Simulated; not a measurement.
Cartesian coordinates (Å):
```xyz
5

O     -1.7142     1.0605     0.1326
C     -1.3413     0.0432    -0.2788
O     -0.9871    -0.9788    -0.6995
S      1.8836     0.3802     0.9118
H      2.1591    -0.5051    -0.0661
```
Charge 0, spin multiplicity 2.

Method: frozen-core CCSD(T)/cc-pVTZ // B3LYP-D3(BJ)/def2-TZVP run with an electronic-structure code.

```yaml
HF energy: -585.81247 Ha
MP2 correlation energy: -0.75392 Ha
```

**Question.** Estimate the CCSD correlation energy, the (T) correction, the total energy and the T1 diagnostic.

**Answer.** 
```
Property                        Result
-----------------------  -------------
CCSD correlation energy    -0.76882 Ha
(T) correction             -0.03477 Ha
CCSD(T) total energy     -586.61607 Ha
T1 diagnostic                    0.016
```
